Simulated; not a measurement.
Stepwise reaction of `C[SiH](O)[SiH2]O` with ammonia, as a gas-phase model of exchange steps in deposition or etching. ΔE in kJ/mol.

Calculated with an electronic-structure code (gas phase, PBE0-D4/def2-TZVP geometries, no zero-point term in ΔE). CBS: MP2 limit from def2 TZ/QZ plus the TZ coupled-cluster correction, frozen cores. This one scheme is used for every species. DFT in def2-TZVPP. B3LYP here is the variant with VWN-RPA as its local correlation; programs differ in this. One conformer a species, not always the lowest.

| step | reaction | PBE-D4 | B3LYP-D4 | ωB97M-V | CCSD(T)/CBS |
| --- | --- | --- | --- | --- | --- |
| 1 | `C[SiH](O)[SiH2]O` + NH₃ → `C[SiH](N)[SiH2]O` + H₂O | 39.8 | 45.8 | 44.7 | 43.0 |
| 2 | `C[SiH](N)[SiH2]O` + NH₃ → `C[SiH](N)[SiH2]N` + H₂O | 40.3 | 41.6 | 41.2 | 38.2 |

Q: By hand: ΔE of the 2 steps together at CCSD(T)/CBS.

A: (43.0) + (38.2) = 81.2 kJ/mol, or 40.6 kJ/mol a step.

In ΔE the steps differ by no more than 4.8 kJ/mol. All are uphill at CCSD(T)/CBS. PBE-D4 differs from CCSD(T)/CBS by -3.2 to 2.1 kJ/mol a step. Isolated molecules leave out the surface, adducts and barriers. Largest T1 diagnostic: 0.012.

Wall times of runs on species here: PBE0-D4/def2-TZVP relaxation (5 runs), 0.8 to 71 s each. They ran on 2 to 4 threads of various AMD EPYC, Arm Neoverse and Intel Xeon processors (where recorded), plus one NVIDIA H100 GPU for one of the runs. Some shared hosts and GPUs; development build.
